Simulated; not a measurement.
`C[O][Al]([SH])[Br]`, 9 atoms. Total charge 0; spin multiplicity 1. Correlated methods include outer-core shells of Br, which these sets cover unevenly. Scalar relativity is left out up to krypton. All runs use 4 threads of a server CPU on a shared host. Correlated methods freeze the cores.

Task: How many basis functions does each run have, and how long does it take? RKS PBE0-D4/def2-SVP energy; RKS PBE0-D4/def2-TZVP frequencies; RKS ωB97M-V/def2-QZVPP energy; RHF-CCSD(T)/def2-SVP energy; RKS ωB97M-V/def2-SVP energy; RKS ωB97M-V/def2-TZVPP energy and forces; RKS HSE06-D4/def2-TZVPP energy; RHF-MP2/def2-QZVPP energy; RKS B2PLYP (frozen core)/def2-TZVPP energy; RHF-CCSD(T)/def2-TZVPP energy; direct RPA on PBE orbitals/def2-TZVPP energy; RKS PBE0-D4/def2-QZVPP energy. (Estimate.)

Result: the program gave: Other jobs shared the machine, so times are rough.

```json
{"level": "RKS PBE0-D4/def2-SVP", "job": "energy", "functions": "116", "wall time": "1.2 s", "peak host memory (GiB)": "0.26"}
{"level": "RKS HSE06-D4/def2-TZVPP", "job": "energy", "functions": "250", "wall time": "3.6 s", "peak host memory (GiB)": "0.84"}
{"level": "direct RPA on PBE orbitals/def2-TZVPP", "job": "energy", "functions": "250", "wall time": "4.7 s", "peak host memory (GiB)": "0.57"}
{"level": "RKS B2PLYP (frozen core)/def2-TZVPP", "job": "energy", "functions": "250", "wall time": "5.5 s", "peak host memory (GiB)": "0.69"}
{"level": "RKS ωB97M-V/def2-SVP", "job": "energy", "functions": "116", "wall time": "5.5 s", "peak host memory (GiB)": "0.4"}
{"level": "RHF-CCSD(T)/def2-SVP", "job": "energy", "functions": "116", "wall time": "6.5 s", "peak host memory (GiB)": "0.55"}
{"level": "RKS PBE0-D4/def2-QZVPP", "job": "energy", "functions": "463", "wall time": "9 s", "peak host memory (GiB)": "2.1"}
{"level": "RKS ωB97M-V/def2-TZVPP", "job": "energy and forces", "functions": "250", "wall time": "12 s", "peak host memory (GiB)": "1"}
{"level": "RHF-MP2/def2-QZVPP", "job": "energy", "functions": "463", "wall time": "19 s", "peak host memory (GiB)": "2.7"}
{"level": "RKS ωB97M-V/def2-QZVPP", "job": "energy", "functions": "463", "wall time": "21 s", "peak host memory (GiB)": "2.4"}
{"level": "RKS PBE0-D4/def2-TZVP", "job": "frequencies", "functions": "208", "wall time": "2.3 min", "peak host memory (GiB)": "0.67"}
{"level": "RHF-CCSD(T)/def2-TZVPP", "job": "energy", "functions": "250", "wall time": "3 min", "peak host memory (GiB)": "5.2"}
```

HSE06 is defined as in plane-wave codes.
